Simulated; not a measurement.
Fractional charge and spin in the 6p shell of einsteinium: the spin-up occupation runs from 2 to 3 and the spin-down occupation from 2 to 3; the fullest corner is Es3+, [Hg] 5f(up 5, down 5) 6p(up 3, down 3). All-electron calculation, scalar-relativistic Kohn-Sham, r2SCAN, spin-polarised, spherical densities, finite nucleus; meta-GGA in the generalised Kohn-Sham scheme; Fermi nuclear charge, rms radius of each element as measured or else 0.836 A^(1/3) + 0.57 fm. Program: a radial shooting solver on a logarithmic mesh with Libxc functionals. Energy (eV) minus the two flat planes that join the four corners (they meet along the diagonal where the two added fractions sum to one electron); zero is where a piecewise linear energy would lie.

| down \ up | 2 | 2.25 | 2.5 | 2.75 | 3 |
|---|---|---|---|---|---|
| 2 | 0.000 | -1.222 | -1.628 | -1.219 | 0.000 |
| 2.25 | -1.222 | -1.543 | -1.056 | 0.237 | -1.171 |
| 2.5 | -1.628 | -1.056 | 0.316 | -1.018 | -1.559 |
| 2.75 | -1.219 | 0.237 | -1.018 | -1.485 | -1.167 |
| 3 | 0.000 | -1.171 | -1.559 | -1.167 | 0.000 |

Corners above the fullest one (they belong to Es4+ and the next ion): (up 3, down 2) 59.206 eV, (up 2, down 3) 59.206 eV, (up 2, down 2) 132.43 eV. With half an added electron in each spin the energy lies 0.316 eV from the planes, and with half an added electron in spin up alone -1.628 eV. The planes are only a guide here: the flat-plane condition holds for ground states with one frontier orbital, while this shell lies below other occupied shells, so the corners above the fullest one are inner-hole states and not the ground states of those ions.

Run times: 15 timed runs behind this needed 0.4 to 0.45 s of wall time each (median 0.43 s), on one thread (processor not recorded).
